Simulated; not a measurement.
Species: Am84+. Configuration: [Ne] 3s1. Calculated with a radial shooting solver on a logarithmic mesh with Libxc functionals: scalar-relativistic Kohn-Sham, PBE, spin-polarised, spherical densities, point nucleus; open shells are filled with parallel spins first (spin-orbit coupling, left out, can overturn this in heavy ions).

Normalised radial functions P(r) = r R(r), r in bohr:

```
   r/bohr * 1s down, o 2s up (the largest magnitude, 7.64, reaches the edge; | marks zero, & curves that meet)
 0.001005                             |    o      *
 0.001373                             |     o       *
  0.00189                             |      o         *
 0.002603                             |       o           *
 0.003585                             |       o              *
 0.004897                             |        o                *
 0.006744                             |       o                  *
 0.009287                             |      o                   *
  0.01279                             |  o                    *
  0.01747                           o |                   *
  0.02406                     o       |            *
  0.03314               o             |      *
  0.04563             o               |  *
  0.06234               o             |*
  0.08585                     o       *
   0.1182                          o  *
   0.1628                            o*
   0.2224                             &
   0.3063                             &
   0.4218                             &
```

1s down: eigenvalue -134421 eV, 0 radial nodes, <r> = 0.0130 bohr, 90 % of the charge inside 0.0241 bohr. 2s up: eigenvalue -32095 eV, 1 radial node at r = 0.0157 bohr, <r> = 0.0539 bohr, 90 % of the charge inside 0.0841 bohr.

The run behind this needed 0.11 s (wall time) on one thread (processor not recorded).
